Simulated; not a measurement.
Al(CNMe)Et3 (C₈H₁₈AlN). Total charge 0; singlet. Geometry PBE0-D4/def2-SVP, basis def2-TZVP.

| run | HOMO (eV) | LUMO (eV) |
| --- | --- | --- |
| A | -5.96 | -1.10 |
| B | -5.18 | -1.66 |
| C | -6.15 | -0.85 |
| D | -4.96 | -1.84 |
| E | -9.12 | 2.71 |

B3LYP takes the VWN-RPA correlation.

Q: The runs used B3LYP, HF, PBE, PBE0, r2SCAN. Estimate which is which.

A: A B3LYP (20 % exact exchange); B r2SCAN (0 % exact exchange); C PBE0 (25 % exact exchange); D PBE (0 % exact exchange); E HF (100 % exact exchange). Exact exchange lowers occupied and raises empty levels; among semilocal functionals meta-GGAs tend to open the gap a little, and such runs are hard to tell apart. The gap grows from 3.13 eV (PBE) to 11.83 eV (HF).

Cost: 5 timed runs behind this (inputs of 28 atoms) needed 4.9 to 11 s of wall time each (median 9 s), on 6 threads of Arm Neoverse V2. The hosts were shared, so the times are rough. The program was a development build.
